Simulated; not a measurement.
Ideal-gas functions of `F[SiH2]O[SiH3]` at 500 K and 1 bar, from a frequency run at PBE0-D4/def2-TZVP.

Molar mass 96.21 g/mol, point group C1 (symmetry number 1), electronic degeneracy 1, moments of inertia 40.289, 236.925, 261.757 u Å². Harmonic wavenumbers (cm⁻¹, unscaled): 38, 44, 83, 320, 602, 696, 728, 735, 755, 878, 937, 954, 957, 974, 999, 1149, 2226, 2243, 2248, 2252, 2274.

Use S(trans) = R[1.5 ln M + 2.5 ln T − 1.1517]; rotational temperatures θ = 24.2544 K / I; S(rot) = R[ln(√π/σ · √(T³/θAθBθC)) + 1.5]; for each mode x = 1.438777 ν̃/T, S = R[x/(eˣ − 1) − ln(1 − e⁻ˣ)] and H = RT x/(eˣ − 1); 1 cm⁻¹ = 0.0119627 kJ/mol; R = 8.31446 J/(mol·K).

Question: By hand: the entropy, in J/(mol·K).

Answer: Translation 176.6. Rotation: θ = 0.602, 0.1024, 0.0927 K, giving 116.2. Vibration, mode by mode: 26.72, 25.50, 20.24, 9.29, 4.71, 3.80, 3.54, 3.48, 3.33, 2.52, 2.20, 2.12, 2.10, 2.02, 1.91, 1.36, 0.10, 0.10, 0.10, 0.10, 0.09, in all 115.3. Electronic 0.0. Sum 408.1 J/(mol·K).

Question: By hand: H − E and G − E in kJ/mol, counted from the electronic energy.

Answer: Zero-point energy ½ × 22092 × 0.0119627 = 132.1; thermal vibration 26.0; translation, rotation and pV give 4 RT = 16.6. H − E = 174.7 kJ/mol, and G − E = 174.7 − 500 × 408.1/1000 = -29.4 kJ/mol.

Vibration gives 28 % of the entropy, 72.5 J/(mol·K) of it from the modes under 150 cm⁻¹: soft modes count most, and the harmonic formula is weakest for them. The sum counts one conformer and one mirror image; others add a mixing term.

Wall-clock times of runs on this molecule (9 atoms): PBE0-D4/def2-TZVP relaxation, 56 s; PBE0-D4/def2-TZVP vibrational analysis, 2.1 min. They ran on 2 threads (processor not recorded). The program was a development build.
